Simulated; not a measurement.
Consider the redistribution: `[BH2][Zn][F]` + `N[PH][AlH2]` → `N[PH][Zn][F]` + `[BH2][AlH2]`.

Program: an electronic-structure code. Geometries: PBE0-D4/def2-TZVP. ΔE: electronic, gas phase. CBS: MP2 limit from def2 TZ/QZ plus the TZ coupled-cluster correction, frozen cores. This one scheme is used for every species. DFT in def2-TZVPP. B3LYP here is the variant with VWN-RPA as its local correlation; programs differ in this. Scalar relativity is left out up to krypton. Each species was taken in one conformer, which may not be the lowest.

`[BH2][Zn][F]`:

```xyz
5

B     0.849    0.212    0.269
Zn   -1.037   -0.259   -0.329
F    -2.669   -0.666   -0.847
H     1.210    0.035    1.395
H     1.647    0.678   -0.489
```

`N[PH][AlH2]`:

Z-matrix (Å, degrees):
```
N
P 1 1.710
H 1 1.007 2 119.7
H 1 1.008 2 114.2 3 -135.4
Al 2 2.315 1 105.5 3 -56.1
H 2 1.432 1 106.6 3 45.7
H 5 1.588 2 116.5 1 164.3
H 5 1.587 2 121.6 1 -21.2
```

`N[PH][Zn][F]`:

```xyz
7

N    -1.112   -0.565   -0.759
P     0.053    0.689   -0.832
Zn    1.117    0.713    1.184
F     1.867    0.782    2.779
H    -2.059   -0.230   -0.684
H    -0.966   -1.383   -0.191
H     1.100   -0.006   -1.496
```

`[BH2][AlH2]`:

```xyz
6

B    -1.111    0.083    0.021
Al    0.998   -0.074   -0.019
H    -1.712    0.932   -0.577
H    -1.808   -0.670    0.643
H     1.735   -0.957   -1.123
H     1.898    0.686    1.055
```

| species | B3LYP-D4 energy (Eh) |
| --- | --- |
| `[BH2][Zn][F]` | -1905.39720 |
| `N[PH][AlH2]` | -641.62945 |
| `N[PH][Zn][F]` | -2277.35573 |
| `[BH2][AlH2]` | -269.66342 |

Q: Work out ΔE.

A: ΔE = (-2277.35573) + (-269.66342) − (-1905.39720) − (-641.62945) = 0.00750 Eh = +19.7 kJ/mol. CCSD(T)/CBS gives +20.7 kJ/mol.

Largest T1 diagnostic among the species: 0.016.

Leaving LDA and LC-ωPBE aside and taking each functional with its dispersion term where it has one, the values, not all of them listed here, spread over 5.7 kJ/mol, from BLYP-D4 to ωB97M-V. In def2-TZVPP, CCSD(T) changes the Hartree–Fock value by +9.2 kJ/mol (the triples alone add +1.2 kJ/mol) and MP2 by +12.4 kJ/mol.

Wall times of runs on species here (5 to 8 atoms): BLYP-D4/def2-TZVPP single point (4 runs), 0.65 to 3 s each; PBE0-D4/def2-TZVPP single point (4 runs), 0.65 to 4.9 s each; B3LYP-D4/def2-TZVPP single point (4 runs), 1 to 8 s each; wB97M-V/def2-TZVPP single point (4 runs), 2.5 to 19 s each; CCSD(T)/def2-TZVPP single point (2 runs), 2.7 to 30 s each; PBE0-D4/def2-TZVP vibrational analysis (4 runs), 16 s to 2.5 min each. They ran on 2 threads of various Arm Neoverse and Intel Xeon processors. The hosts were shared, and the program was a development build.
